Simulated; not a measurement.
All-electron atom: Fr LXXII in [Ne] 3s2 3p4. Method: Dirac Kohn-Sham, PBE, spin-unpolarised, spherical densities, finite nucleus; open shells fill j = l - 1/2 first; Fermi nuclear charge, rms radius 5.6951 fm; computed with a radial shooting solver on a logarithmic mesh with Libxc functionals.

Normalised radial functions P(r) = r R(r) (large component), r in bohr:

```
   r/bohr * 1s1/2, o 2p1/2, + 3p3/2 (the largest magnitude, 6.81, reaches the edge; | marks zero, & curves that meet)
 0.001523                             +o           *
  0.00189                             +o             *
 0.002346                             +o               *
 0.002888                             + o                *
 0.003585                             + o                  *
 0.004449                             |+ o                   *
 0.005521                             |+ o                     *
 0.006853                             |+  o                     *
 0.008505                             | +   o                    *
  0.01056                             | +    o                   *
    0.013                             |  +     o               *
  0.01613                             |   +      o           *
  0.02002                             |    +       o     *
  0.02484                             |     +        &
  0.03083                             |      +   *    o
  0.03827                             |      &         o
   0.0475                             |   * +         o
  0.05848                             | *+          o
  0.07258                            +|*         o
  0.09007                        +    *       o
   0.1118                    +        *   o
   0.1387                  +          * o
   0.1722                   +         *o
   0.2137                      +      &
   0.2631                         +   &
   0.3266                           + &
   0.4053                             &
    0.503                             &
```

1s1/2: eigenvalue -107326 eV, 0 radial nodes, <r> = 0.0148 bohr, 90 % of the charge inside 0.0273 bohr. 2p1/2: eigenvalue -23870 eV, 0 radial nodes, <r> = 0.0496 bohr, 90 % of the charge inside 0.0833 bohr. 3p3/2: eigenvalue -8737.1 eV, 1 radial node at r = 0.0705 bohr, <r> = 0.154 bohr, 90 % of the charge inside 0.228 bohr.

The run behind this needed 0.05 s of wall time on one thread (processor not recorded).
